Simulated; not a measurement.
Input:

```yaml
crystal:
  periodic: [false, false, false]
  atoms:
    - { symbol: In, position_ang: [-0.039953, -0.132425, -0.108872] }
    - { symbol: Cl, position_ang: [0.342996, -0.067437, 2.270015] }
    - { symbol: O, position_ang: [1.493368, -0.360968, -1.337688] }
    - { symbol: H, position_ang: [2.316837, -0.51333, -0.850595] }
    - { symbol: Cl, position_ang: [-2.208393, 0.081354, -0.900432] }
    - { symbol: O, position_ang: [0.019206, -0.17744, 5.040821] }
    - { symbol: H, position_ang: [-0.80496, -0.582754, 4.708951] }
magnetization:
  spin_polarized: true
  initial_magnetization: 1
basis:
  gaussian: { orbitals: def2-SVP }
hamiltonian:
  xc: pbe0
  dispersion: d4
relax:
  f_tol: 0.03
  max_steps: 50
```

Launched with:

```bash
$ dft run input.yaml --threads 4 --pin off --max-ram 5120MiB --backend cpu --events-out ev --progress --plain --runs-dir out
```

Hardware: 4 threads of Arm Neoverse V2 (shared host).

Problem. Roughly how long does this run take, and how much memory?

Solution. 5.8 min, with a peak of 0.49 GiB, for 49 ionic steps.
